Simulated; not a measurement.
Reactions of CH₈SSiSn (`C[SiH2][SnH2][SH]`).

Calculated with an electronic-structure code (gas phase, PBE0-D4/def2-TZVP geometries, no zero-point term in ΔE). CCSD(T)/CBS is the MP2 limit (def2-TZVPP, def2-QZVPP) plus CCSD(T) − MP2 in def2-TZVPP, frozen cores. This one scheme is used for every species. Elements past krypton have def2 core potentials. For As, Ga, Se, Sn outer-core shells are correlated without core-valence functions, which leaves a few kJ/mol of doubt a bond. Scalar relativity is left out up to krypton. One conformer a species, not always the lowest.

(1) Order these by ΔE at CCSD(T)/CBS, lowest first. (Estimate.)
A. `C[SiH2][SnH2][SH]` + `C[SiH](S)Cl` → `C[SiH2]S[SiH](C)Cl` + `[SH][SnH3]`
B. `C[SiH2][SnH2][SH]` + `CNN` → `CNNC` + `[SiH3][SnH2][SH]`
C. `C[SiH2][SnH2][SH]` + `CNC` → `C[SiH2]N(C)C` + `[SH][SnH3]`
D. `C[SiH2][SnH2][SH]` + `BO` → `BO[SiH2]C` + `[SH][SnH3]`
E. `C[SiH2][SnH2][SH]` + HCl → `[SH][SnH2][Cl]` + `C[SiH3]`
F. `C[SiH2][SnH2][SH]` + `[OH][GaH][SH]` → `C[O][GaH][SH]` + `[SiH3][SnH2][SH]`
G. `C[SiH2][SnH2][SH]` + `[SiH3][SeH]` → `C[SiH2][SiH2][SeH]` + `[SH][SnH3]`
H. `C[SiH2][SnH2][SH]` + `[AsH3]` → `C[SiH2][AsH2]` + `[SH][SnH3]`

Largest T1 diagnostic: 0.014, for `C[O][GaH][SH]`.

Results:

(1) E (-15.0 kcal/mol), D (-13.0 kcal/mol), A (-9.0 kcal/mol), C (-3.0 kcal/mol), H (+0.9 kcal/mol), G (+7.1 kcal/mol), B (+16.8 kcal/mol), F (+24.8 kcal/mol).

Wall times of runs on species here: PBE0-D4/def2-TZVP vibrational analysis (17 runs), 1.5 s to 5.4 min each. They ran on 2 to 4 threads of various AMD EPYC, Arm Neoverse and Intel Xeon processors (where recorded), plus one NVIDIA H100 GPU for one of the runs. Some shared hosts and GPUs; development build.
